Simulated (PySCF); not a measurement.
C4H8GeO.
Bonds: C1–C2 (double), C2–C3, C3–C4 (double), C3–O5, O5–Ge6. Hydrogens: H7, H8 on C1; H9 on C2; H10, H11 on C4; H12, H13, H14 on Ge6.

Computed with PySCF at wB97X-D/def2-SVPD, non-relativistic, on one gas-phase PBE0-D3(BJ)/def2-SVP geometry that isn't relaxed in the solvent. The solvent is an IEF-PCM continuum (van der Waals radii × 1.2), and excitations are vertical TDDFT with non-equilibrium linear response and a frozen core. Specific hydrogen bonds and non-electrostatic terms are outside this model. Spin–orbit coupling is left out although an atom past zinc is present.

Gas-phase singlets (H = HOMO, L = LUMO):

```tsv
state	E (eV)	λ (nm)	f	leading configurations
S1	5.597	222	0.428	H→L 96%
S2	5.902	210	0.000	H→L+1 49%, H→L+2 38%
S3	6.459	192	0.014	H→L+2 50%, H→L+1 36%
S4	6.859	181	0.187	H-1→L 95%
S5	7.021	177	0.002	H→L+3 83%
```

**Question.** How does the list change in benzene (ε = 2.271)?

**Answer.** 
| state | E (eV) | λ (nm) | f | leading configurations | change by rank (eV) |
| --- | --- | --- | --- | --- | --- |
| S1 | 5.374 | 231 | 0.566 | H→L 98% | -0.223 |
| S2 | 5.990 | 207 | 0.001 | H→L+1 48%, H→L+2 40% | +0.088 |
| S3 | 6.576 | 189 | 0.021 | H→L+2 46%, H→L+1 37% | +0.117 |
| S4 | 6.764 | 183 | 0.197 | H-1→L 96% | -0.095 |
| S5 | 7.138 | 174 | 0.001 | H→L+3 67%, H→L+4 19% | +0.117 |

**Question.** What are the lowest 5 singlets in water (ε = 78.36)?

**Answer.** 
```csv
state,E (eV),λ (nm),f,leading configurations,change by rank (eV)
S1,5.435,228,0.523,H→L 97%,-0.162
S2,6.095,203,0.002,"H→L+1 76%, H→L+2 13%",+0.193
S3,6.756,184,0.019,"H→L+2 71%, H→L+1 12%",+0.297
S4,6.790,183,0.197,H-1→L 96%,-0.069
S5,7.183,173,0.001,"H-2→L 76%, H-4→L 20%",+0.162
```

**Question.** The ground-state energy changes by -0.145 eV from gas to water. By how much does the total energy of gas-phase S1 change?

**Answer.** E(S1) = E(S0) + excitation energy, so it changes by -0.145 − 0.162 = -0.307 eV: it is lowered more than the ground state, which is what a red shift means. This is the vertical state, with the slow part of the continuum still set for S0.

**Question.** How do the frontier levels move from gas to water?

**Answer.** 
```tsv
orbital	gas (eV)	solvent (eV)	change (eV)	Löwdin shares, gas	Löwdin shares, solvent
LUMO+2	1.80	1.91	+0.11	Ge6 49 %, H12 11 %, H14 10 %, H13 10 %	Ge6 54 %, H12 10 %, H14 10 %, H13 10 %
LUMO+1	1.58	1.83	+0.25	Ge6 47 %, H14 12 %, H13 12 %, H12 11 %	Ge6 38 %, O5 13 %, H14 11 %, H13 11 %
LUMO	1.07	0.93	-0.14	C1 26 %, C4 20 %, C2 19 %, C3 15 %	C1 26 %, C4 20 %, C2 20 %, C3 15 %
HOMO	-8.20	-8.35	-0.15	C4 34 %, C3 20 %, C1 15 %, O5 11 %	C4 34 %, C3 20 %, C1 14 %, O5 11 %
HOMO-1	-9.98	-10.11	-0.13	C2 27 %, O5 25 %, C1 22 %, C3 7 %	C2 26 %, O5 26 %, C1 22 %, C3 7 %
HOMO-2	-11.05	-11.05	0.00	O5 46 %, Ge6 14 %, C3 8 %, C4 6 %	O5 40 %, Ge6 18 %, H12 8 %, C3 7 %
HOMO-3	-11.79	-11.64	+0.15	Ge6 34 %, H13 21 %, H14 20 %, C3 7 %	Ge6 34 %, H13 20 %, H14 20 %, C3 7 %
```

The HOMO–LUMO gap goes from 9.27 to 9.27 eV. Rows go by rank; for LUMO+1 and LUMO+2 the atom shares or the degeneracy differ between the runs, so the row needn't follow one orbital.

The values belong to the conformer `[CH2:1]=[CH:2][C:3](=[CH2:4])[O:5][GeH3:6]`: C1–C2–C3–C4 180°, C2–C3–O5–Ge6 180°.

The pairwise dispersion term of wB97X-D wasn't added to the energies; at a given geometry it leaves orbitals and properties as they are.

Time and hardware: 3 timed runs behind this (TDDFT wB97X-D/def2-SVPD; inputs of 14 atoms) needed 76 to 92 s of wall time each, on one thread (processor not recorded).
